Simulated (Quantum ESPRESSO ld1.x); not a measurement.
Po+, configuration [Hg] 6p3. Method: Dirac Kohn-Sham, revPBE, spin-unpolarised, spherical densities, point nucleus; open shells fill j = l - 1/2 first; computed with ld1.x of Quantum ESPRESSO 7.5.

Spin-orbit splittings of the eigenvalues, e(l+1/2) - e(l-1/2), with zeta = 2 splitting/(2l+1) and mean radii in bohr:

shell,occ.,splitting (eV),zeta (eV),<r> j=l-1/2,<r> j=l+1/2
2p,6,2457,1638,0.05291,0.06208
3p,6,552.0,368.0,0.1587,0.1754
3d,10,116.5,46.61,0.1521,0.1571
4p,6,136.9,91.29,0.3704,0.4052
4d,10,25.54,10.22,0.4079,0.4189
4f,14,5.977,1.708,0.4261,0.4321
5p,6,27.10,18.07,0.8597,0.9472
5d,10,3.439,1.376,1.152,1.192
6p,3,2.749,1.833,2.425,2.742

Cost: the calculation behind this took 0.82 s of wall time on one thread (processor not recorded).
